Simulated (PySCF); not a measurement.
Se, triplet.

The PySCF input:
```python
from pyscf import gto, scf, dft

mol = gto.Mole()
mol.atom = '''
    Se    0.00000000    0.00000000    0.00000000
'''
mol.basis = 'pcseg-1'
mol.spin = 2
mol.verbose = 5
mol.build()

mf = dft.UKS(mol)
mf.xc = 'o3lyp'
mf.kernel()
```

**Question.** Estimate the HOMO energy that O3LYP/pcseg-1 in PySCF returns for this input.

**Answer.** -5.97 eV

**Question.** Predict the number of basis functions from O3LYP/pcseg-1.

**Answer.** 27

**Question.** What is the computed total energy (O3LYP/pcseg-1)?

**Answer.** -2401.7327 Eh

**Question.** Estimate the <S^2> that O3LYP/pcseg-1 returns for this input.

**Answer.** 2.002

These values belong to the state on which the SCF converged, which isn't shown to be the lowest.
